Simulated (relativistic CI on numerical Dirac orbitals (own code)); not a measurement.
**Mt71+: q coefficients and field-shift factors**

These numbers are calculated, not measured: Dirac-Coulomb-Breit CI, orbitals from a KLI potential per configuration, derivatives by finite differences, unscaled Slater integrals, QED left out (own radial code, finite nucleus).

CI space (outside the closed core [Ar] 3d10): 4s2 4p6 4d2, 4s2 4p6 4d 4f, 4s2 4p5 4d3, 4s 4p6 4d2 4f, 4s2 4p6 4f 5s, 4s2 4p6 4f2, 4s 4p6 4f3, 4p6 4d4, 4p5 4d5. Double excitations out of closed p, d and f shells are left out; levels of such configurations are missing from the list, as are those of other unlisted configurations, and high levels can miss mixing partners.

With x = (α/α₀)² − 1 an excitation energy changes as ω = ω₀ + qx; K = 2q/ω₀ is the relative enhancement. Terms are leading LS components, so labels can repeat. The field-shift factor is F = δν/δ⟨r²⟩ for the transition from the lowest level.

Lowest level 4s2 4p6 4d2 3F_2.

| Level | ω₀ (cm⁻¹) | q (cm⁻¹) | K | F (GHz/fm²) |
| --- | --- | --- | --- | --- |
| 4s2 4p6 4d2 3P_0 | 128245 | 11100 | 0.173 | 5.25 |
| 4s2 4p6 4d2 3F_3 | 1118826 | 1.197e+06 | 2.14 | 274 |
| 4s2 4p6 4d2 3P_2 | 1174329 | 1.197e+06 | 2.04 | 277 |
| 4s2 4p6 4d2 3P_1 | 1198062 | 1.202e+06 | 2.01 | 279 |
| 4s2 4p6 4d2 1G_4 | 1199894 | 1.197e+06 | 1.99 | 278 |
| 4s2 4p6 4d2 3F_4 | 2282381 | 2.394e+06 | 2.1 | 550 |
| 4s2 4p6 4d2 1D_2 | 2328145 | 2.398e+06 | 2.06 | 554 |
| 4s2 4p5 4d3 3D°_2 | 2393411 | 243900 | 0.204 | 306 |
| 4s2 4p5 4d3 3P°_1 | 2438718 | 259100 | 0.213 | 318 |
| 4s2 4p5 4d3 3P°_0 | 2444022 | 243300 | 0.199 | 319 |
| 4s2 4p6 4d2 1S_0 | 2450257 | 2.399e+06 | 1.96 | 555 |
| 4s2 4p5 4d3 3F°_3 | 2460293 | 241500 | 0.196 | 304 |
| 4s2 4p5 4d3 5F°_3 | 3446022 | 1.433e+06 | 0.832 | 573 |
| 4s2 4p5 4d3 5S°_2 | 3484054 | 1.435e+06 | 0.824 | 575 |
| 4s2 4p5 4d3 5G°_4 | 3486328 | 1.433e+06 | 0.822 | 571 |
| 4s2 4p5 4d3 5D°_2 | 3522862 | 1.444e+06 | 0.82 | 589 |
| 4s2 4p5 4d3 5D°_1 | 3524230 | 1.436e+06 | 0.815 | 586 |
| 4s2 4p5 4d3 3G°_5 | 3538161 | 1.431e+06 | 0.809 | 570 |
| 4s2 4p5 4d3 5D°_0 | 3540541 | 1.437e+06 | 0.812 | 585 |
| 4s2 4p5 4d3 3H°_6 | 3541805 | 1.423e+06 | 0.803 | 564 |
| 4s2 4p5 4d3 3F°_4 | 3543198 | 1.43e+06 | 0.807 | 587 |
| 4s2 4p5 4d3 3G°_3 | 3544510 | 1.435e+06 | 0.81 | 585 |
| 4s2 4p5 4d3 3G°_4 | 3590247 | 1.431e+06 | 0.797 | 582 |

At this charge energies of transitions that change n are usually good to better than 1 %, and those within a shell (Δn = 0) to a few per cent.
